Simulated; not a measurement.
Coupled-cluster diagnostics for Mg(OMe)2 (C2H6MgO2).

Geometry of the singlet (r2SCAN-D4/def2-SVP):

```
atom   x (Å)   y (Å)   z (Å)
 Mg1   0.013  -0.004   0.000
  O2  -0.316  -0.801   1.549
  C3  -0.583  -1.418   2.752
  H4   0.319  -1.896   3.186
  H5  -1.350  -2.214   2.652
  H6  -0.962  -0.703   3.512
  O7   0.339   0.794  -1.548
  C8   0.580   1.419  -2.752
  H9   1.542   1.098  -3.203
 H10   0.629   2.523  -2.647
 H11  -0.211   1.204  -3.500
```

Correlated methods freeze 5 core orbitals; core or outer-core shells of Mg are correlated, in sets that lack core-valence functions.

(1) Estimate the CCSD(T) correlation energy, the shares of MP2 and (T), T1 and the reference's ⟨S²⟩ for: charge 0, singlet, own geometry in def2-TZVP; and the rough time on 4 threads of Arm Neoverse V1 on a shared host.

## Answers

(1) 
| state | basis | correlation (eV) | MP2 share (%) | (T) share (%) | T1 | ⟨S²⟩ (pure) | wall time |
| --- | --- | --- | --- | --- | --- | --- | --- |
| charge 0, singlet, own geometry | def2-TZVP | -29.362 | 93.8 | 3.0 | 0.011 | 0.00 (0.00) | 95 s |
Customary marks for T1 are 0.02 (closed shells), 0.045 (open shells) and about 0.05 (3d metals). T1 stays under 0.02 throughout.
